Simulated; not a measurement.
**Cost against result**

Saddle point of C2H8OSi, closed shell (C₂H₆Si (C[Si]C) + H₂O → C₂H₈OSi (C[SiH](C)O); bonds formed: Si1–H4; dative contacts that become bonds: Si1–O5; bonds broken: H4–O5), PBE0-D4/def2-TZVP structure:

| atom | x (Å) | y (Å) | z (Å) |
| --- | --- | --- | --- |
| Si1 | -0.6761 | 0.3121 | 0.2128 |
| C2 | 0.8563 | 1.2529 | 0.7500 |
| C3 | -0.2154 | -1.5119 | 0.3053 |
| H4 | -1.6669 | 0.8441 | -1.0010 |
| O5 | -0.6656 | 0.6296 | -1.6892 |
| H6 | 1.7352 | 0.8912 | 0.2057 |
| H7 | 0.7510 | 2.3247 | 0.5741 |
| H8 | 1.0341 | 1.1050 | 1.8200 |
| H9 | 0.7199 | -1.6997 | -0.2355 |
| H10 | -0.9963 | -2.1600 | -0.0989 |
| H11 | -0.0572 | -1.8056 | 1.3480 |
| H12 | -0.8190 | -0.1823 | -2.1914 |

Barriers are electronic and count from the start structure reached by relaxing down the imaginary mode.

Program: an electronic-structure code. Basis: as named in each row. Cores are frozen in the correlated methods. B3LYP uses VWN-RPA correlation. Extrapolation: Hartree–Fock as exp(−7.88 √X), correlation as X^−2.97.

Times are rough, for one single point on 4 threads of a shared host (Intel Xeon).

The estimate by CCSD(T) at an estimated basis limit (MP2 extrapolated from triple and quadruple zeta, plus CCSD(T) − MP2 in triple zeta) is 74.1 kJ/mol.

```csv
method,basis,time (s),barrier (kJ/mol),method less estimate
HF,STO-3G,under 1,200.4,126.3
PBE-D4,STO-3G,under 1,32.3,-41.8
SPW92,def2-SVP,under 1,37.1,-37.0
B3LYP-D4,6-31G,1,95.9,21.8
PBE-D4,def2-SVP,1,49.4,-24.7
PBE0-D4,def2-SVP,2,70.1,-4.0
SPW92,def2-TZVPP,2,33.9,-40.2
PBE-D4,def2-TZVPP,4,45.6,-28.4
BLYP-D4,def2-TZVPP,4,55.0,-19.0
B3LYP-D4,def2-TZVPP,4,67.8,-6.2
BHLYP-D4,def2-TZVPP,4,89.1,15.0
PBE0-D4,def2-TZVPP,5,63.5,-10.6
wB97M-V,def2-SVP,5,83.2,9.2
r2SCAN-D4,def2-TZVPP,6,48.6,-25.5
r2SCAN0-D4,def2-TZVPP,6,65.1,-9.0
CAM-B3LYP-D4,def2-TZVPP,6,72.1,-2.0
CCSD(T),def2-SVP,6,92.1,18.0
RPA on PBE,def2-TZVPP,8,73.5,-0.5
B2PLYP,def2-TZVPP,8,68.4,-5.7
B97M-V,def2-TZVPP,11,64.7,-9.4
wB97X-V,def2-TZVPP,11,73.2,-0.9
wB97M-V,def2-TZVPP,11,77.8,3.8
PBE-QIDH,def2-TZVPP,11,72.4,-1.7
MP2,def2-QZVPP,44,66.5,-7.6
CCSD(T),def2-TZVPP,130,77.2,3.1
```

All methods are single points on the PBE0-D4 structures.

T1 diagnostic: at most 0.014. The restricted Hartree–Fock reference is unstable towards an unrestricted one at one or more of these structures.

Losses and insertions of silylenes and their heavier kin drive the gas-phase chemistry of silicon and germanium vapour deposition.
